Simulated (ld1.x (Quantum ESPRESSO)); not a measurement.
# LDA (PZ) PAW dataset for oxygen, fully relativistic all-electron reference.

O, PAW, made with ld1.x (Quantum ESPRESSO) 7.5 (LDA (PZ), fully relativistic). Core [He], reference 2s2 2p2 (charge +2). Waves: 2s (bound): rcut 0.60, rcutus 0.65 bohr; 2s channel at -1.3 Ry: rcut 0.60, rcutus 0.65 bohr; 2p (bound): rcut 0.65, rcutus 0.90 bohr; 2p channel at -2.55 Ry: rcut 0.65, rcutus 0.90 bohr; 3d channel at 0.05 Ry: rcut 0.65, rcutus 0.85 bohr. Local part: all-electron potential smoothed inside 0.55 bohr (lloc = -1). Core correction: Bessel-smoothed model core inside 0.45 bohr. Augmentation charge: BESSEL, radius 0.45 bohr.

Open shells are filled in proportion to 2j + 1 (rel_dist='average').

All-electron outer shells of the reference configuration (LDA (PZ), scalar-relativistic, ld1.x):

```
shell  level (eV)  outermost node (bohr)  outermost maximum (bohr)
   2s      -58.02                   0.28                      0.84
   2p      -43.35                      –                      0.74
```

Problem. Does this generation succeed?

Solution. No. ld1.x (Quantum ESPRESSO) 7.5 stopped with "compute_chi: chi too large beyond r_c": the function χ = (ε − T − V_loc)φ does not vanish beyond the cutoff radius.

Time and hardware: the calculation behind this lasted 0.08 s of wall time on one thread (processor not recorded).
